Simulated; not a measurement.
Geometry (Å), basis def2-QZVPP:
```xyz
5

In     0.20099     0.09425     0.34696
O      0.76555     0.25240    -1.69724
H     -0.00728    -0.07963    -2.17159
O     -1.71788    -0.70888    -0.22810
H     -2.22268    -0.88653     0.57313
```

Output of a run of the program:

```
Functional definition: PBE
integrals: 0.64 GiB planned
1618 factors; integrals over basis functions are off by at most 7.0e-4 eV
mean field: 1.53 GiB planned
mean field evaluation 1: about -9298.8403 eV, gradient 3.7e1 eV
mean field evaluation 2: about -9298.8424 eV, gradient 3.7e1 eV
mean field evaluation 4: about -9300.6476 eV, gradient 1.8e1 eV
mean field evaluation 8: about -9301.2612 eV, gradient 2.3e-1 eV
mean field evaluation 16: about -9301.2611 eV, gradient 1.6e-5 eV
mean field evaluation 32: about -9246.0567 eV, gradient 8.1e1 eV
mean field -9301.26110110 eV, -341.8150408442 hartree, gradient 4.6e-6 eV, S^2 0.000000; 1 other end points of the search recorded, 0 dependent functions left out
11 core orbitals not correlated, not the lowest: weight in the atoms' cores, before any rotation towards them, 0.955 or more for the frozen orbitals, at most 0.038 for the correlated occupied ones
reference -9256.97479887 eV, -340.1875492554 hartree; 9, 9 occupied and 236, 236 virtual orbitals, 1618 factors
Total energy: -9283.55093072 eV, -341.1642040870 hartree
```

Task: Write an input that produces this run.

Result: One answer among several that fit: 
Input:
```yaml
crystal:
  periodic: [false, false, false]
  atoms:
    - {symbol: In, position_ang: [0.20099291, 0.09424525, 0.34696298]}
    - {symbol: O, position_ang: [0.76554669, 0.25239686, -1.69724385]}
    - {symbol: H, position_ang: [-0.00728376, -0.07963176, -2.17159121]}
    - {symbol: O, position_ang: [-1.71788303, -0.70887872, -0.22809625]}
    - {symbol: H, position_ang: [-2.22267804, -0.88653031, 0.57312617]}
basis:
  gaussian:
    orbitals: def2-QZVPP.json
hamiltonian:
  xc: pbe
total_charge: -1
magnetization: {spin_polarized: false}
correlation: {method: rpa, electrons: outside_noble_gas}
```
A basis named .json is the Basis Set Exchange file of that set.
